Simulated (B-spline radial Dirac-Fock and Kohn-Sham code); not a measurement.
**Ionisation of each subshell: Cf⁶⁴⁺**

System: the Cf⁶⁴⁺ ion, [Ar] 3d10 4s2 4p4; nuclear rms radius 5.8435 fm (A = 251).

Method: multi-electron Dirac-Fock with separately optimised hole states, Breit and Lamb-shift corrections added in first order. Computed with a radial B-spline solver. Correlation energy is missing from these numbers. Energies are counted from the vacuum level. Subshells whose hole state is unreliable or did not converge are left out.

All terms are in eV, carry their sign (relaxation lowers the binding energy) and add up to the binding energy; ⟨r⟩ is the mean radius of the orbital in the initial state.

```
subshell  −ε (Koopmans)  relaxation    Breit  self-energy  vacuum polarisation  binding energy  ⟨r⟩ (bohr)
      1s       139986.2      -66.69  -602.11      -443.92               122.12        138995.6       0.012
      2s        30190.2      -25.01   -78.95       -76.23                20.44         30030.5       0.051
   2p1/2        29297.7      -30.61  -128.88        -9.33                 3.05         29131.9       0.041
      3s        10620.1       -5.26   -17.91       -18.57                 5.00         10583.3       0.131
   3p1/2        10224.2       -6.22   -28.81        -2.84                 0.84         10187.2       0.123
   3d3/2         8333.9       -6.51   -12.98         1.01                -0.21          8315.2       0.121
   3d5/2         8079.2       -5.83    -8.94         0.39                -0.19          8064.7       0.127
      4s         5121.4       -0.64    -6.12        -6.27                 1.69          5110.0       0.263
      4p         4647.2       -0.62    -6.31        -0.82                 0.06          4639.5       0.283
```

For the deepest level, K (1s), the Breit terms make up -0.433 % of the binding energy, QED -0.232 % and orbital relaxation -0.048 %.

Spin-orbit splittings: 3d 250.6 eV.

Going to the tabulated ground configuration of the next ion removes an electron from N2,3 (4p), computed at 4639.5 eV. NIST lists 4494 ± 24 eV as the ionisation energy of this species (theoretical), -145.52 eV from the computed value. Where a p, d or f shell is open in either ion the computed value averages over both j values and all terms, while the table refers to the lowest levels; that difference holds spin-orbit splitting (largest in heavy or highly charged ions), term energies where several electrons share open shells, and correlation, and it can reach 10 % or more.
